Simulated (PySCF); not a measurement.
The same groups moved round the core (quinoline boryl+boryl). Gas-phase values, no solvent. One relaxed conformer stands for each flexible species; it need not be the lowest. Strings in code marks are SMILES.

Calculation: PBE-D3(BJ)/def2-TZVP // PBE-D3(BJ)/def2-SVP in PySCF 2.14.0. All candidates: neutral, multiplicity 1. Excitations are Tamm–Dancoff values on a coarser integration grid. The basis has no diffuse functions, so Rydberg states are missing or too high.

```json
{
  "S1 excitation (TDA)": "2.64 eV",
  "T1 excitation (TDA)": "2.27 eV",
  "HOMO–LUMO gap": "2.47 eV"
}
```

Problem. Which member has these values?
A. `Bc1ccc2c(B)ccnc2c1`
B. `Bc1ccc2nc(B)ccc2c1`
C. `Bc1cc(B)c2ccccc2n1`
D. `Bc1ccc2cccc(B)c2n1`

Solution. A, `Bc1ccc2c(B)ccnc2c1`. The others give `Bc1ccc2nc(B)ccc2c1`: 2.28 eV, 2.03 eV, 2.18 eV; `Bc1ccc2cccc(B)c2n1`: 2.20 eV, 1.94 eV, 2.10 eV; `Bc1cc(B)c2ccccc2n1`: 2.35 eV, 1.91 eV, 2.15 eV
